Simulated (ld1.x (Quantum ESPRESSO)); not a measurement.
Ac (Z = 89): PAW pseudisation with LDA (PZ), scalar-relativistic reference atom.

Input for ld1.x (Quantum ESPRESSO) 7.5:

```
&input
   title='Ac', zed=89., rel=1, dft='PZ', iswitch=3,
   config='[Rn] 5f0 6d0 7s0 7p0',
   nld=4, rlderiv=5.00, eminld=-7.0, emaxld=5.0, deld=0.02
 /
 &inputp
   pseudotype=3, lpaw=.true., tm=.true., lloc=-1, rcloc=2.70,
   nlcc=.false.,
   which_augfun='BESSEL', rmatch_augfun=1.60,
   file_pseudopw='Ac.UPF', file_wfcaegen='ae.wfc', file_wfcncgen='nc.wfc', file_beta='beta', file_chi='chi', file_wfcusgen='us.wfc'
 /
8
6S  1  0   2.00   0.00  2.30  3.10  0.0
7S  2  0   0.00   0.00  2.30  3.10  0.0
6P  2  1   6.00   0.00  2.40  2.45  0.0
7P  3  1   0.00   0.00  2.40  2.45  0.0
6D  3  2   0.00   0.00  3.40  4.60  0.0
6D  3  2   0.00   0.05  3.40  4.60  0.0
5F  4  3   0.00   0.00  2.15  2.45  0.0
5F  4  3   0.00   2.35  2.15  2.45  0.0
 &test
   configts(1)='5f0 6s2 6p6 6d0 7s0 7p0'
 /
```

Command:

```bash
ld1.x < Ac.in > Ac.out
```

The program printed (shortened: banner, matrices, multipoles, cross overlaps and the repeated all-electron block are left out):

```
[... start of the log left out ...]
     s(5D/5D) =  1.000000  <r> =   0.9603  <r2> =    1.0487  r(max) =   0.8597
     s(4F/4F) =  1.000000  <r> =   0.3788  <r2> =    0.1688  r(max) =   0.3009
     s(6P/6P) =  1.000000  <r> =   1.9212  <r2> =    4.1280  r(max) =   1.7313
     s(5F/5F) =  1.000000  <r> =   1.6887  <r2> =    3.4658  r(max) =   1.2354
     s(6D/6D) =  1.000000  <r> =   2.7101  <r2> =    8.2625  r(max) =   2.3962
     s(7S/7S) =  1.000000  <r> =   3.4305  <r2> =   13.0515  r(max) =   3.2345
     s(7P/7P) =  1.000000  <r> =   4.1818  <r2> =   19.4571  r(max) =   3.9506

     ------------------------ End of All-electron run ------------------------

     --------------------- Generating PAW atomic setup --------------------

      Generating local potential from pseudized AE potential:
      Matching radius rcloc =   2.7000

      Local pseudo, rcloc= 2.681 Estimated cut-off energy=     3.21 Ry

      Computing core charge for PAW:

       r > 1.30 : true rho core
       r < 1.30 : rho core = a sin(br)/r    a=  13.31  b=   2.08

      Integrated core pseudo-charge :  10.62
      Wfc-us  6S rcutus= 3.115  Estimated cut-off energy=     6.11 Ry
      Wfc-us  7S rcutus= 3.115  Estimated cut-off energy=    12.59 Ry
      Wfc-us  6D rcutus= 4.648  Estimated cut-off energy=     5.78 Ry
      Wfc-us  6D rcutus= 4.648  Estimated cut-off energy=     5.88 Ry
      Wfc-us  5F rcutus= 2.426  Estimated cut-off energy=    27.05 Ry
      Wfc-us  5F rcutus= 2.426  Estimated cut-off energy=    26.73 Ry

 %%%%%%%%%%%%%%%%%%%%%%%%%%%%%%%%%%%%%%%%%%%%%%%%%%%%%%%%%%%%%%%%%%%%%%%%%%%%%%
     Error in routine invmat (3):
     error in DGETRF
 %%%%%%%%%%%%%%%%%%%%%%%%%%%%%%%%%%%%%%%%%%%%%%%%%%%%%%%%%%%%%%%%%%%%%%%%%%%%%%

     stopping ...
```

The run stopped because the matrix B = ⟨φ|χ⟩ of the projectors is singular.

The run took about 0.15 s on one core of a shared server CPU.
